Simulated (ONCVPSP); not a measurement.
# Si (Z = 14): ONCV pseudisation with LDA (Perdew-Zunger), scalar-relativistic reference atom.

Input for ONCVPSP 4.0.1:

```
# ATOM AND REFERENCE CONFIGURATION
# atsym  z   nc   nv     iexc    psfile
  Si 14.00    3    2        3      upf
#
#   n    l    f
    1    0    2.00
    2    0    2.00
    2    1    6.00
    3    0    2.00
    3    1    2.00
#
# PSEUDOPOTENTIAL AND OPTIMIZATION
# lmax
    1
#
#   l,   rc,      ep,       ncon, nbas, qcut
    0    1.65    0.00    4    9    3.30
    1    2.05    0.00    4    9    3.90
#
# LOCAL POTENTIAL
# lloc, lpopt,  rc(5),   dvloc0
    4    5    1.15    0.00
#
# VANDERBILT-KLEINMAN-BYLANDER PROJECTORs
# l, nproj, debl
    0    2    1.30
    1    2    1.20
#
# MODEL CORE CHARGE
# icmod, fcfact, rcfact
    1    0.55    0.00
#
# LOG DERIVATIVE ANALYSIS
# epsh1, epsh2, depsh
   -2.00    5.00    0.02
#
# OUTPUT GRID
# rlmax, drl
    6.00    0.01
#
# TEST CONFIGURATIONS
# ncnf
    4
# nvcnf
#   n    l    f
    2
    3    0    2.00
    3    1    1.00
#
    2
    3    0    2.00
    3    1    0.00
#
    2
    3    0    1.00
    3    1    0.00
#
    2
    3    0    2.00
    3    1    1.50
#
```

Command:

```bash
oncvpsp.x < Si.dat > Si.out
```

Resulting log (shortened: citation, most of the input echo, consistency checks and plot data are left out):

```
ONCVPSP  (Optimized Norm-Conservinng Vanderbilt PSeudopotential)
scalar-relativistic version 4.0.1

#   n    l    f        energy (Ha)
    1    0    2.00    -6.5357528E+01
    2    0    2.00    -5.0983852E+00
    2    1    6.00    -3.5132518E+00
    3    0    2.00    -3.9999499E-01
    3    1    2.00    -1.5319675E-01

Reference configufation results
  iterations    24
  all-electron total energy (Ha)   -2.88819811D+02

Begin loop to  construct optimized pseudo wave functions
and semi-local pseudopoentials for all angular momenta

   Wellstate for l =  0  n =  4
     eigenvalue =   0.9000
     asymptotic potential =   1.4000
     half-point radius =  3.2930

Calculating optimized projector #   1

 for l=   0

    Fraction of norm inside rc  0.295751
    Optimizing pswf for qcut=   3.29 a_B^-1,  ecut=   5.41 Ha
    Residual kinetic energy error=  5.54D-03 Ha

    Energy error per electron        Cutoff
         Ha          eV             Ha
         0.01000     0.27211        4.58
         0.00100     0.02721       15.47
         0.00010     0.00272       76.79
         0.00001     0.00027       89.88

Calculating optimized projector #   2

 for l=   0

    Fraction of norm inside rc  0.189686
    Optimizing pswf for qcut=   3.29 a_B^-1,  ecut=   5.41 Ha
    Residual kinetic energy error=  1.69D-02 Ha

    Energy error per electron        Cutoff
         Ha          eV             Ha
         0.01000     0.27211        5.99
         0.00100     0.02721       27.62
         0.00010     0.00272      105.76
         0.00001     0.00027      122.29

   Wellstate for l =  1  n =  4
     eigenvalue =   1.0468
     asymptotic potential =   1.5468
     half-point radius =  3.4790

Calculating optimized projector #   1

 for l=   1

    Fraction of norm inside rc  0.301838
    Optimizing pswf for qcut=   3.90 a_B^-1,  ecut=   7.60 Ha
    Residual kinetic energy error=  4.79D-05 Ha

    Energy error per electron        Cutoff
         Ha          eV             Ha
         0.01000     0.27211        2.13
         0.00100     0.02721        3.21
         0.00010     0.00272        5.14
         0.00001     0.00027       26.98

Calculating optimized projector #   2

 for l=   1

    Fraction of norm inside rc  0.270954
    Optimizing pswf for qcut=   3.90 a_B^-1,  ecut=   7.60 Ha
    Residual kinetic energy error=  1.36D-04 Ha

    Energy error per electron        Cutoff
         Ha          eV             Ha
         0.01000     0.27211        3.54
         0.00100     0.02721        4.64
         0.00010     0.00272        7.91
         0.00001     0.00027       58.25

Construct Vanderbilt / Kleinmman-Bylander projectors

B matrix Hermiticity error, ll=   0
   1   2    6.2719E-05

  Orthonormal projector coefficients  7.2085E+00  1.7429E+00

B matrix Hermiticity error, ll=   1
   1   2    4.9223E-05

  Orthonormal projector coefficients  2.9456E+00  2.9903E-01

Model core correction analysis
  based on d2Exc/dn_idn_j

d2excae - all-electron derivatives

   -2.123411D-02   -1.273446D-02
   -1.273696D-02   -7.801228D-03

d2excps - pseudofunction derivatives with no core correction

   -2.655764D-02   -1.564742D-02
   -1.565172D-02   -9.386285D-03

rms 2nd derivative error    3.458092E-03

Polynomial model core charge

d2excps - pseudofunction derivatives with core correction

   -2.143125D-02   -1.299558D-02
   -1.299812D-02   -7.987625D-03

rms 2nd derivative error    2.291280E-04

Pseudoatom total energy   -3.791438

Diagnostic tests using Vanderbilt-Kleinman-Bylander pseudopotentials
  1 or more projectors used as specified by nproj input data

   l    rcore       rmatch      e in        delta e   norm test  slope test

   0   1.6550661   1.7053175  -0.3999950  -0.0000016   1.0000230   0.9999855
   0   1.6550661   1.7053175   0.9000050   0.0000038   1.0001379   1.0001379

   1   2.0527811   2.1151080  -0.1531968  -0.0000000   1.0000157   0.9999472
   1   2.0527811   2.1151080   1.0468032   0.0000003   1.0001077   1.0001077

 Testing for bound ghosts
   n   l    E NL Schr. Eq   E Basis Diag.   E Cutoff

   1   0       -0.399997       -0.389670    126.56

   2   1       -0.153197       -0.142714     93.35

 Testing for highly-localized positive-energy ghosts
       l    <radius>/rc     E Basis Diag.   E Cutoff

       0        0.972904        3.859021    126.56  WARNING - GHOST(+)

Test configuration 0

   n   l     f        eae           eps        diff
   1   0  2.0000  -65.35752805
   2   0  2.0000   -5.09838519
   2   1  6.0000   -3.51325180
   3   0  2.0000   -0.39999499   -0.39999660   -1.61D-06
   3   1  2.0000   -0.15319675   -0.15319679   -4.06D-08

    Total energies and differences
      AE_ref= -2.88819811D+02  AE_tst= -2.88819811D+02  dif=  0.00D+00
      PS_ref= -3.79143833D+00  PS_tst= -3.79143833D+00  dif= -1.33D-15
      PSP excitation error=  1.33D-15

Test configuration 1

   n   l     f        eae           eps        diff
   1   0  2.0000  -65.71388127
   2   0  2.0000   -5.44770713
   2   1  6.0000   -3.86318355
   3   0  2.0000   -0.70222983   -0.70207055    1.59D-04
   3   1  1.0000   -0.43192223   -0.43177830    1.44D-04

    Total energies and differences
      AE_ref= -2.88819811D+02  AE_tst= -2.88532098D+02  dif=  2.88D-01
      PS_ref= -3.79143833D+00  PS_tst= -3.50375885D+00  dif=  2.88D-01
      PSP excitation error=  3.37D-05

Test configuration 2

   n   l     f        eae           eps        diff
   1   0  2.0000  -66.16430778
   2   0  2.0000   -5.88232286
   2   1  6.0000   -4.29903749
   3   0  2.0000   -1.05341640   -1.05273406    6.82D-04

    Total energies and differences
      AE_ref= -2.88819811D+02  AE_tst= -2.87939914D+02  dif=  8.80D-01
      PS_ref= -3.79143833D+00  PS_tst= -2.91194092D+00  dif=  8.79D-01
      PSP excitation error=  4.00D-04

Test configuration 3

   n   l     f        eae           eps        diff
   1   0  2.0000  -66.74342980
   2   0  2.0000   -6.43630216
   2   1  6.0000   -4.85396120
   3   0  1.0000   -1.45878504   -1.45802453    7.61D-04

    Total energies and differences
      AE_ref= -2.88819811D+02  AE_tst= -2.86685117D+02  dif=  2.13D+00
      PS_ref= -3.79143833D+00  PS_tst= -1.65789466D+00  dif=  2.13D+00
      PSP excitation error=  1.15D-03

Test configuration 4

   n   l     f        eae           eps        diff
   1   0  2.0000  -65.52292698
   2   0  2.0000   -5.26123555
   2   1  6.0000   -3.67633587
   3   0  2.0000   -0.54371796   -0.54367082    4.71D-05
   3   1  1.5000   -0.28532372   -0.28528842    3.53D-05

    Total energies and differences
      AE_ref= -2.88819811D+02  AE_tst= -2.88710855D+02  dif=  1.09D-01
      PS_ref= -3.79143833D+00  PS_tst= -3.68248384D+00  dif=  1.09D-01
      PSP excitation error=  1.03D-06
```

The run took about 2.7 s on one core of a shared server CPU.
